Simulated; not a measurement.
An input meant for C2H6O2S2W⁺, that is WO2(SMe)2 with one electron fewer (charge 1, doublet; atoms displaced at random, 0.15 Å in each coordinate).

```yaml
crystal:
  periodic: [false, false, false]
  atoms:
    - {symbol: W, position_ang: [0.148622, -0.739016, 1.494461]}
    - {symbol: O, position_ang: [-0.469759, -1.463928, 2.895536]}
    - {symbol: O, position_ang: [1.551373, -0.669974, 0.889678]}
    - {symbol: S, position_ang: [-0.889575, 1.294061, 1.526628]}
    - {symbol: C, position_ang: [0.263977, 2.546219, 0.357180]}
    - {symbol: H, position_ang: [1.436608, 2.172341, 0.432424]}
    - {symbol: H, position_ang: [0.094094, 3.207831, 0.513587]}
    - {symbol: H, position_ang: [0.054224, 2.271729, -0.843222]}
    - {symbol: S, position_ang: [-1.191374, -1.989872, -0.151578]}
    - {symbol: C, position_ang: [-0.440898, -1.468818, -2.022630]}
    - {symbol: H, position_ang: [-0.833127, -0.478179, -1.736991]}
    - {symbol: H, position_ang: [-0.519073, -2.016776, -2.402894]}
    - {symbol: H, position_ang: [0.753674, -1.146885, -1.409243]}
basis:
  gaussian: {orbitals: def2-mTZVP, final_grid: {core_spheres: 1, valence_spheres: 1, degree: 3}}
total_charge: 1
magnetization: {spin_polarized: true, initial_magnetization: 1}
hamiltonian: {xc: {name: r2SCAN}}
scf: {omitted_lower_state_checks: [starts]}
```

```sh
$ dft run in.yaml --threads 2 --pin off --events-out ev --progress --plain --max-ram 32768MiB --backend cpu
```

Output, abridged:

```
Functional definition: r2SCAN
1730 factors; their error is unknown
mean field evaluation 1: about -29694.6520 eV, gradient 1.0e2 eV
mean field evaluation 2: about -29385.2253 eV, gradient 2.3e2 eV
mean field evaluation 4: about -29731.5201 eV, gradient 3.5e1 eV
mean field evaluation 8: about -29737.8271 eV, gradient 4.4e0 eV
mean field evaluation 16: about -29841.9329 eV, gradient 3.1e1 eV
mean field evaluation 32: about -29943.0574 eV, gradient 2.6e-2 eV
a density is far from that of the atoms, so the factors are made again for it
1974 factors; integrals over basis functions are off by at most 6.5e-4 eV
mean field evaluation 64: about -29943.3340 eV, gradient 8.2e-5 eV
mean field -29943.33402980 eV, -1100.3972292743 hartree, gradient 3.5e-5 eV, S^2 5.651614; 0 other end points of the search recorded, 0 dependent functions left out
reference -29943.33409541 eV, -1100.3972316854 hartree; 40, 39 occupied and 144, 145 virtual orbitals, 1974 factors
Total energy: -29943.33409541 eV, -1100.3972316854 hartree
Checks for a lower state left out: starts
```

(1) Something in this input is off. What?

Results:

(1) The integration grid is far too coarse. The run converged. The result belongs to that input, not to the species as meant. The charge 1 doublet is spin-contaminated (final ⟨S²⟩ up to 5.65, 0.75 for a pure state).

Time and hardware: the run behind this (13 atoms in its input) took 23 s of wall time on 2 threads of AMD EPYC 7R13. The host was shared with other jobs. The program was a development build.
